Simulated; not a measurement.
Candidate structures and what became of them. Ge(Me)4, drawn as [CH3][Ge]([CH3])([CH3])[CH3]. Multiplicity 1 throughout.

Atoms are numbered as in this geometry, which each start damages in one way:

```xyz
17

C     -0.2048    -1.0613    -1.6657
Ge     0.0023     0.0003     0.0011
C     -0.0768     1.9403    -0.4334
C     -1.4700    -0.4526     1.2600
C      1.7520    -0.4274     0.8408
H     -1.1527    -0.8399    -2.1496
H     -0.1752    -2.1270    -1.4504
H      0.5941    -0.8346    -2.3662
H      0.3539     2.5349     0.3697
H     -1.1067     2.2612    -0.5759
H      0.4758     2.1552    -1.3463
H     -2.4352    -0.2429     0.8069
H     -1.4410    -1.5051     1.5231
H     -1.3918     0.1279     2.1749
H      1.8424    -1.4939     1.0217
H      2.5731    -0.1241     0.1982
H      1.8605     0.0890     1.7911
```
Charge 0, spin multiplicity 1.

Calculation: PBE0/def2-TZVP, restricted.

```tsv
	start	first stationary point	final structure	point group	ΔE (kcal/mol)
A	all coordinates scaled by 1.25	minimum	same bonds	Td	0.0
B	positions of C1 and Ge2 exchanged	minimum	C[C](C)(C)[GeH3]	C3v	24.0
C	all coordinates scaled by 0.88	minimum	same bonds	Td	0.0
D	positions of Ge2 and C3 exchanged	minimum	C[C](C)(C)[GeH3]	C3v	24.0
E	every atom displaced at random, sigma 0.20 A	minimum	same bonds	Td	0.0
```

ΔE is the electronic energy of the final structure above the lowest one found. Bonds are judged by distance (1.2 times the sum of covalent radii, 1.32 for bridging hydrogen, 1.5 where pieces are held stiffly; atoms across a flat four-ring of two O, N, S or halogen bridges, and doubly bridged s-block atoms, are not joined). A few starts can't show that the lowest structure is among them.
B, D: The multiplicity was held at 1; other spin states were not compared, and one may lie lower.
